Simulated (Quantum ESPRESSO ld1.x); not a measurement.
Results of a calculation; reference values are marked as such.
The polonium ion Po41+, configuration [Kr] 4d7 (the NIST ground configuration).

Code: ld1.x of Quantum ESPRESSO 7.5. Model: Dirac Kohn-Sham, PW91, spin-unpolarised, spherical densities, point nucleus; open shells fill j = l - 1/2 first.

Energy parts (eV):
part                    energy
total                  -577010
kinetic                 683316
electron-nucleus      -1384723
Hartree                 133488
exchange-correlation     -9091

Orbitals (lengths in bohr, moments of r in powers of bohr):
| orbital | occ. | eigenvalue (eV) | <r> | small-component weight |
|---|---|---|---|---|
| 1s1/2 | 2 | -94947.9 | 0.01553 | 1.03e-01 |
| 2s1/2 | 2 | -18622.4 | 0.06464 | 2.40e-02 |
| 2p1/2 | 2 | -17968.5 | 0.05291 | 2.40e-02 |
| 2p3/2 | 4 | -15511.3 | 0.06208 | 2.10e-02 |
| 3s1/2 | 2 | -5875.50 | 0.1669 | 8.22e-03 |
| 3p1/2 | 2 | -5584.99 | 0.1575 | 8.16e-03 |
| 3p3/2 | 4 | -5022.70 | 0.1735 | 7.30e-03 |
| 3d3/2 | 4 | -4555.62 | 0.1504 | 7.15e-03 |
| 3d5/2 | 6 | -4436.65 | 0.1552 | 6.92e-03 |
| 4s1/2 | 2 | -2559.24 | 0.3434 | 3.39e-03 |
| 4p1/2 | 2 | -2431.73 | 0.3399 | 3.32e-03 |
| 4p3/2 | 4 | -2259.37 | 0.3651 | 3.04e-03 |
| 4d3/2 | 4 | -2057.38 | 0.3542 | 2.88e-03 |
| 4d5/2 | 3 | -2021.66 | 0.3612 | 2.81e-03 |
| 4f5/2 | 0 | -1780.60 | 0.3318 | 2.53e-03 |
| 4f7/2 | 0 | -1770.17 | 0.3348 | 2.50e-03 |
| 5s1/2 | 0 | -1417.38 | 0.6031 | 1.71e-03 |
| 5p1/2 | 0 | -1357.54 | 0.6073 | 1.67e-03 |
| 5p3/2 | 0 | -1287.37 | 0.6405 | 1.57e-03 |

The highest occupied level is 4d5/2 at -2021.7 eV. The density falls to 0.001 e/bohr^3 at r = 0.99 bohr. Summed over all electrons, <r^2> = 2.726 bohr^2, which gives a Langevin (diamagnetic) susceptibility term of -2.16 x 10^-6 cm^3/mol.

The run behind this needed 1.6 s (wall time) on one thread (processor not recorded).
